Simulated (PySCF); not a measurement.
# Checking a proposed structure

A compound C₅H₁₄OSi₂ gives the data below (simulated from a calculation) and was assigned the structure `[SiH3]C[SiH]1CCOCC1`.

¹³C{¹H} NMR (computed): δ 78.6 (CH), 70.7 (CH), 23.4 (CH3, 2C), -11.1 (CH2).

¹H NMR (400 MHz, computed): δ 5.00 (m, 2H), 4.87 (m, 2H), 4.44 (m, 1H), 2.85 (sept, 1H), 1.09 (d, 6H), 0.64 (m, 1H), 0.42 (m, 1H).

Level of theory: σ from GIAO-PBE0/pcSseg-1, geometry: GFN2-xTB, in PySCF 2.14 (isolated molecule, relativity neglected, rapidly exchanging positions averaged, a single conformation).

Shifts are taken against calculated references (same method and geometry level): TMS for ¹H, ¹³C.

Question: Compare with the shifts computed for the proposed structure, pairing carbons in order of shift.

Answer: Atom-mapped SMILES (the numbers label the heavy atoms): `[SiH3:1][CH2:2][SiH:3]1[CH2:4][CH2:5][O:6][CH2:7][CH2:8]1` (H(Xn): hydrogen on atom n).

```csv
atom,computed for proposal,given list,difference
C5,71.9,78.6,-6.7
C7,71.9,70.7,+1.2
C4,16.5,23.4,-6.9
C8,16.5,23.4,-6.9
C2,-8.9,-11.1,+2.2
```

The rms difference is 5.4 ppm and the largest -6.9 ppm at C4 (sp3 CH2 bonded to Si). The proposal also would give 3 carbon signals, not 4. The carbon types in order of shift don't match either: CH2, CH2, CH2, CH2, CH2 for the proposal against CH, CH, CH3, CH3, CH2 in the data. The proposal doesn't fit.

Question: Which isomer fits?

Answer: `C(C)(C)OC1[SiH2]C[SiH2]1`.

- Carbon types of the structure: 2 × CH, 1 × CH2, 2 × CH3, leaving 4 H on heteroatoms.
- δC 78.6: sp3 CH bonded to O; the inductive effect lowers its shielding.
- δC 70.7: sp3 CH bonded to O and 2 Si; deshielded by the electronegative neighbour.
- δC -11.1: sp3 CH2 bonded to 2 Si; an electropositive neighbour leaves it electron-rich and shielded.
- δH 2.85: hydrogen on an sp3 CH bonded to O; its carbon carries O, which withdraws density.

Other isomers checked: C=CC[Si](C)(C)O[SiH3] (rms 38.8 ppm).

The shifts were computed for this structure.

Shifts are as computed. Against solution values, carbons near 30 ppm lie about +3 ppm off and those near 130 ppm about +5 ppm. Of 1211 compounds with measured shifts, 218 miss one by over three times the rms of a fit or turn the order of signals round; such compounds aren't used in these exercises. No couplings were computed; multiplicities are counted from neighbouring protons, with m where these are inequivalent, close in shift, in a saturated or five-membered ring or joined by F or P, and br s for small geminal =CH2 splittings.

Timing: 3 timed runs behind this (PBE0/pcSseg-1 NMR shielding; inputs of 22 atoms) took 69 to 92 s of wall time each, on one thread of Arm Neoverse N1 (where recorded). Some hosts were shared with other jobs.
